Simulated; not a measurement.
Results of a calculation; reference values are marked as such.
Species: Bk19+. Configuration: [Xe] 4f14 5d10 (the NIST ground configuration). Level of theory: Dirac Kohn-Sham, BLYP, spin-unpolarised, spherical densities, finite nucleus; Fermi nuclear charge, rms radius 5.82 fm (estimated from 0.836 A^(1/3) + 0.57 fm) (a radial shooting solver on a logarithmic mesh with Libxc functionals).

X-ray form factor f0, the Fourier transform of the density (f0(0) = 78):

| sin(theta)/lambda (1/angstrom) | f0 (electrons) |
|---|---|
| 0.05 | 77.744 |
| 0.1 | 76.986 |
| 0.15 | 75.756 |
| 0.2 | 74.100 |
| 0.25 | 72.079 |
| 0.3 | 69.762 |
| 0.4 | 64.545 |
| 0.5 | 59.027 |
| 0.6 | 53.680 |
| 0.8 | 44.544 |
| 1 | 37.756 |
| 1.25 | 31.517 |
| 1.5 | 26.580 |
| 2 | 19.310 |

Timing: the calculation behind this needed 0.16 s (wall time) on one thread (processor not recorded).
